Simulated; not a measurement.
`[PH2][Al]1[BH][CH2]1` + `C[Si](C)(N)O` → `C[Si](C)(O)P` + `[NH2][Al]1[BH][CH2]1`  (redistribution)

Computed with an electronic-structure code on PBE0-D4/def2-TZVP structures; ΔE is electronic, products minus reactants. CBS: MP2 limit from def2 TZ/QZ plus the TZ coupled-cluster correction, frozen cores. Functionals use def2-TZVPP. B3LYP here is the variant with VWN-RPA as its local correlation; programs differ in this. Each species was taken in one conformer, which may not be the lowest. Close contacts that the SMILES don't draw, and that count in the energies: H···Al 1.98 Å in `[PH2][Al]1[BH][CH2]1`.

```
             level  ΔE (kJ/mol)
            PBE-D4         22.4
             B3LYP         21.8
CCSD(T)/def2-TZVPP         22.2
SCS-MP2/def2-QZVPP         19.4
```

What does CCSD(T)/CBS give? (An estimate is asked.)

Computed: +21.5 kJ/mol. The listed levels differ from it by 0.9, 0.3, 0.7, -2.1 kJ/mol.

Largest T1 diagnostic among the species: 0.015.

CCSD(T)/CBS has its own doubt, a few kJ/mol and more with outer-core shells, so smaller differences from it don't rank the levels.

Wall-clock times of runs on species here: PBE0-D4/def2-TZVP vibrational analysis (3 runs), 98 s to 3.8 min each. They ran on 2 to 4 threads of Arm Neoverse V2 or Intel Xeon Platinum 8175M. Shared hosts; development build.
